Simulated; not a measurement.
Molecule: AsH, charge 0, multiplicity 3. 
Structure (B3LYP-D3(BJ)/def2-TZVP minimum search):
```
As
H 1 1.5355
```
Charge 0, spin multiplicity 3.

Atomisation energy built up term by term with the program (kcal/mol; valence terms freeze the core; atomic spin-orbit terms are left out). CBS marks a two-point X^-3 extrapolation of the correlation energy; Hartree-Fock from the larger set (for Q and 5 zeta extrapolated as (X+1)exp(-9√X)).

```csv
term,basis,kcal/mol
Hartree-Fock,"CBS(cc-pVQZ,cc-pV5Z)",44.19
CCSD correlation,"CBS(cc-pVQZ,cc-pV5Z)",21.60
(T),"CBS(cc-pVQZ,cc-pV5Z)",0.58
CCSDT - CCSD(T),cc-pVDZ,0.14
(Q),cc-pVDZ,0.00
minus zero-point energy,"B3LYP-D3(BJ)/def2-TZVP, harmonic",-3.06
sum: D0,,63.5
```

(T) makes 0.9 % of the CCSD(T) atomisation energy; under 5 % is typical of single-reference molecules.
